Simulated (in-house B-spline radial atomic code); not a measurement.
Whole-atom quantities along the 96-electron series, configuration [Rn] 5f10. Computed with a B-spline radial code for spherical atoms: non-relativistic Hartree-Fock, average of the configuration, point nuclei.

For ions that NIST doesn't list, the configuration is carried over from the isoelectronic series.

This level leaves out relativity, spin-orbit splitting included, which matters for heavy ions.

```
  ion    Z  E/Z² (Eh)  Σ<r²> (bohr²)  n(0)/Z³ (bohr⁻³)  Lamb diamagnetic shielding (ppm)  repulsion over attraction
Ds14+  110    -3.2364         26.466           0.72613                           14828.4                    0.14768
Rg15+  111    -3.2466         25.317           0.72635                           14995.6                    0.14686
Cn16+  112    -3.2566         24.253           0.72657                           15162.8                    0.14604
Fl18+  114          ?              ?                 ?                                 ?                          ?
Mc19+  115          ?              ?                 ?                                 ?                          ?
Lv20+  116    -3.2954         20.681           0.72742                           15830.7                    0.14276
Ts21+  117    -3.3048         19.927           0.72763                           15997.5                    0.14195
Og22+  118    -3.3141         19.218           0.72784                           16164.3                    0.14113
```

Question: Fill in the row of Fl18+.

Answer: E/Z² (Eh): -3.2762; Σ<r²> (bohr²): 22.345; n(0)/Z³ (bohr⁻³): 0.727; Lamb diamagnetic shielding (ppm): 15496.9; repulsion over attraction: 0.1444.

Question: Fill in the row of Mc19+.

Answer: E/Z² (Eh): -3.2859; Σ<r²> (bohr²): 21.486; n(0)/Z³ (bohr⁻³): 0.72722; Lamb diamagnetic shielding (ppm): 15663.8; repulsion over attraction: 0.14358.

Question: With what power of Z does the column «Σ<r²> (bohr²)» change over this range?

Answer: A fit of the logarithm of its size against log Z from Z = 110 to 118 has slope -4.56. Unscreened non-relativistic hydrogenic orbitals would give -2.

Run times: 8 timed runs behind this took 0.11 to 0.15 s of wall time each (median 0.14 s), on one thread (processor not recorded).
